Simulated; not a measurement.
One change: `BS[SiH2]BC` becomes `CB[SiH2]SC`.

PBE0-D4/def2-TZVP geometries, multiplicity 1. Each molecule was computed in one conformer, which needn't be the lowest.

| property | `BS[SiH2]BC` |
| --- | --- |
| size of the dipole moment (ωB97M-V/def2-TZVPP) / D | 1.97 |
| HOMO–LUMO gap (ωB97M-V/def2-TZVPP) / eV | 9.53 |
| HOMO–LUMO gap (PBE0/def2-TZVPP) / eV | 5.53 |
| LUMO energy (PBE/def2-TZVPP) / eV | -3.01 |
| LUMO energy (ωB97M-V/def2-TZVPP) / eV | -0.12 |
| LUMO energy (B3LYP/def2-TZVPP) / eV | -2.22 |

What does the change do to each property? (Best estimate.)

Computed: 
```tsv
property	`CB[SiH2]SC`	shift
size of the dipole moment (ωB97M-V/def2-TZVPP) / D	0.22	-1.75
HOMO–LUMO gap (ωB97M-V/def2-TZVPP) / eV	9.03	-0.50
HOMO–LUMO gap (PBE0/def2-TZVPP) / eV	4.88	-0.65
LUMO energy (PBE/def2-TZVPP) / eV	-2.84	0.17
LUMO energy (ωB97M-V/def2-TZVPP) / eV	0.10	0.22
LUMO energy (B3LYP/def2-TZVPP) / eV	-2.05	0.17
```

With PBE0 the HOMO rises by 0.84 eV and the LUMO rises by 0.19 eV, so the gap narrows by about 0.65 eV. PBE moves the HOMO by 0.94 eV and ωB97M-V by 0.73 eV. Dipoles are sizes alone; their direction can turn.

B3LYP here is the variant with VWN-RPA as its local correlation; programs differ in this.

Positive LUMOs are unbound, so they and the gaps depend on the basis.

Wall times of runs on species here (13 to 14 atoms): PBE0-D4/def2-TZVPP single point (2 runs), 4.8 to 6.5 s each; B97M-V/def2-TZVPP single point, 11 s; PBE0-D4/def2-TZVP relaxation (2 runs), 51 s to 2 min each; PBE0-D4/def2-TZVP vibrational analysis, 4.3 min. They ran on 4 threads of Arm Neoverse N1 (where recorded). Some hosts were shared, and the program was a development build.
